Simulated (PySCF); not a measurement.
Ligands exchanged one at a time, In CH3-N(CH3)2. Isolated molecules, 0 K electronic values unless said otherwise. One relaxed conformer stands for each flexible species; it need not be the lowest. Strings in code marks are SMILES.

The S1 excitation (TDA) from two functionals at the same geometries (B3LYP-D3(BJ)/def2-SVP), both in PySCF: PBE-D3(BJ)/def2-TZVP and ωB97X-D3(BJ)/def2-TZVP. Excitations are Tamm–Dancoff values on a coarser integration grid. The basis has no diffuse functions, so Rydberg states are missing or too high.

| species | PBE-D3(BJ)/def2-TZVP (eV) |
|---|---|
| 0 of 3 CH3 replaced by N(CH3)2 | 4.29 |
| 2 of 3 CH3 replaced by N(CH3)2 (`C[N](C)[In]([CH3])[N](C)C` (C–N–In–N torsion 13°, N–In–N–C torsion 11°)) | 3.08 |
| 3 of 3 CH3 replaced by N(CH3)2 (`C[N](C)[In]([N](C)C)[N](C)C`) | 2.89 |

**Question.** What does ωB97X-D3(BJ)/def2-TZVP give for each?

**Answer.** 
- 0 of 3 CH3 replaced by N(CH3)2: 5.00
- 2 of 3 CH3 replaced by N(CH3)2 (`C[N](C)[In]([CH3])[N](C)C` (C–N–In–N torsion 13°, N–In–N–C torsion 11°)): 4.55
- 3 of 3 CH3 replaced by N(CH3)2 (`C[N](C)[In]([N](C)C)[N](C)C`): 4.27
Over these rows, drawn at random from the members with no instability flagged (it was tested for open shells, ions and some series alone), PBE minus ωB97X-D3(BJ): mean -1.19 eV, from -1.47 eV to -0.71 eV.
